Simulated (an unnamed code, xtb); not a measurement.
Bond length: GFN2-xTB against B3LYP (VWN5) for 8 species with Si–H bonds (Å; each level at its own relaxed geometries; xtb for GFN2-xTB; the unnamed code for the rest; where no basis is named, def2-TZVP; DFT functionals carry a dispersion term only where D3 is named).

| species | quantity | GFN2-xTB | PBE | B3LYP (VWN5) | GFN2-xTB − B3LYP (VWN5) |
|---|---|---|---|---|---|
| neopentasilane (SMILES [SiH3][Si]([SiH3])([SiH3])[SiH3]), singlet | mean Si–H bond | 1.465 | 1.497 | 1.484 | -0.020 |
| Ge2H10Si2 (SMILES [SiH3][GeH]([SiH3])[GeH3]), singlet | mean Si–H bond | 1.465 | 1.496 | 1.483 | -0.019 |
| disilylmethane (SMILES [SiH3]C[SiH3]), singlet | mean Si–H bond | 1.465 | 1.497 | 1.484 | -0.018 |
| Cl2H4O2Si2 (SMILES O[Si@H](Cl)[Si@H](O)Cl), singlet | mean Si–H bond | 1.457 | 1.488 | 1.474 | -0.018 |
| [C2H7Si]+, singlet | mean Si–H bond | 1.455 | 1.487 | 1.472 | -0.017 |
| H6O3Si2 (SMILES O[Si](O)(O)[SiH3]), singlet | mean Si–H bond | 1.469 | 1.497 | 1.485 | -0.015 |
| [H8NSi3]+, singlet | mean Si–H bond | 1.457 | 1.485 | 1.471 | -0.014 |
| [H6NSi2]+, singlet | mean Si–H bond | 1.454 | 1.483 | 1.469 | -0.014 |

Over these rows GFN2-xTB lies above B3LYP (VWN5) in 0 and below it in 8. Mean signed difference -0.017 Å (median -0.017), mean absolute 0.017 Å. Range: -0.020 (neopentasilane (SMILES [SiH3][Si]([SiH3])([SiH3])[SiH3]), singlet) to -0.014 ([H8NSi3]+, singlet); nearest: [H8NSi3]+, singlet; [H6NSi2]+, singlet.

B3LYP (VWN5) is itself an approximate functional, so these are differences between two approximations. How the rows were picked: each rests on the lowest structure that B3LYP (VWN5) found for a species, here main-group singlets alone whose bonds of this kind lie within 0.06 Å of each other, and only if it has the bonds drawn (isomer and cluster sets apart). 16 such values of this class stand on points that pass the checks (modes over 15 cm⁻¹, clear bonding, no singlet with degenerate open orbitals and, where defined, T1 under 0.022 for singlets or 0.03 for open shells and <S²> within 0.1 of the pure value); species with a large T1 in CCSD(T) are not taken. For 8 of them GFN2-xTB reaches like points (same bonds, angles within 12°, torsions within 30°, angle sums at three-coordinate atoms within 8°) that pass too; the other 8 are left out, so the spread may be understated. All of them are shown. Differences are taken before rounding.
